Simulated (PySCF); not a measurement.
**Ionisation energy of Po⁷¹⁺ by level of theory**

Po⁷¹⁺ [Ne] 3s2 3p1 [3p1/2^1, M_J = 1/2] → Po⁷²⁺ [Ne] 3s2, as a difference of total energies. Computed with PySCF 2.14 in an uncontracted even-tempered set (17 s from 26 bohr⁻², ratio 2.4; 14 p from 34 bohr⁻², ratio 2.4; 4 d from 110 bohr⁻², ratio 2.6; 4 f from 170 bohr⁻², ratio 2.6), with the two-component X2C-1e Hamiltonian. Correlated levels: 1s2 frozen; the 46 highest virtual spinors dropped. "Screened" scales the spin-orbit matrix elements by Boettger's factors to mimic the two-electron term; Breit and QED terms are absent.

```csv
method,ionisation energy (eV)
GHF (spin-free),8740.5
GMP2 (spin-free),8741.2
GHF (screened spin-orbit),9231.1
GMP2 (screened spin-orbit),9231.0
```

Breit and QED terms and the two-electron picture change are absent.

The spin-free rows lack the spin-orbit shift.

For comparison: 9220 ± 60 eV (theoretical estimate listed by NIST; NIST Atomic Spectra Database, ionization energies).
